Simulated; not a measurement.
Input (r2SCAN/def2-TZVP):

Input:
```yaml
crystal:
  periodic: [false, false, false]
  atoms:
    - {symbol: O, position_ang: [-1.21346238, -0.49365401, 0.06991401]}
    - {symbol: S, position_ang: [-0.11286175, 0.45810328, -0.01665189]}
    - {symbol: F, position_ang: [1.27927632, -0.37560225, -0.03254241]}
basis:
  gaussian:
    orbitals: def2-TZVP
hamiltonian:
  xc: {name: r2SCAN}
magnetization: {spin_polarized: true, initial_magnetization: 1}
relax: {f_tol: 0.003, max_steps: 100}
```

End of the output:

```
mean field -15598.06133799 eV, -573.2181814256 hartree, gradient 2.0e-5 eV, S^2 0.756643; 0 other end points of the search recorded, 0 dependent functions left out
the calculation of the forces begins
reference -15598.06134412 eV, -573.2181816507 hartree; 17, 16 occupied and 82, 83 virtual orbitals, 568 factors
relax step   3: F+E_penalty+E_count = -15598.06133799 eV  Δ(F+E_penalty+E_count) = -6.774e-5 eV  max|allowed force component| = 2.549e-3 eV/Å  Δτ_max = 0.0014 Å  (30 SCF iters, accepted)
integrals: 0.02 GiB planned
568 factors; their error is unknown
mean field: 0.28 GiB planned
mean field -15598.06133799 eV, -573.2181814256 hartree, gradient 2.1e-5 eV, S^2 0.756643; 1 other end points of the search recorded, 0 dependent functions left out
the calculation of the forces begins
reference -15598.06134412 eV, -573.2181816507 hartree; 17, 16 occupied and 82, 83 virtual orbitals, 568 factors
Total energy: -15598.06134412 eV, -573.2181816507 hartree
Atom 0 at    -1.213073    -0.494179     0.069923 Å, force    -0.000856    -0.001423     0.000099 eV/Å
Atom 1 at    -0.111395     0.458199    -0.016713 Å, force    -0.000117     0.002549    -0.000113 eV/Å
Atom 2 at     1.277420    -0.375174    -0.032490 Å, force     0.000973    -0.001126     0.000014 eV/Å
Dipole moment:     0.091741     0.325814    -0.018539 e Å
```
